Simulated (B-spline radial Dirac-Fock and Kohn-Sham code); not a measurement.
**Radiative decay of the 3d5/2 hole in Th⁷⁺**

System: Th⁷⁺ in the configuration [Xe] 4f14 5d10 6s2 6p3.

These are calculated numbers from an atomic code on a B-spline grid; the model is independent-particle rates on relativistic LDA orbitals of the hole state (multipoles up to L = 3, Coulomb Auger matrix elements, transition energies from Dirac-Fock).

```
 line  multipole  energy (eV)  width (meV)  share (%)
M5-N3         E1       2361.4         4.01       2.81
M5-N6         E1       2990.3         6.69       4.68
M5-N7         E1       2999.5          131       91.8
M5-O3         E1       3147.7        0.916      0.642
M5-P3         E1       3330.7        0.107     0.0746
```

The listed lines hold 100.0 % of the radiative rate. The radiative width is 0.143 eV in the length form and 0.143 eV in the velocity form; the two differ because the transition energies are not eigenvalue differences of the potential that gave the orbitals.
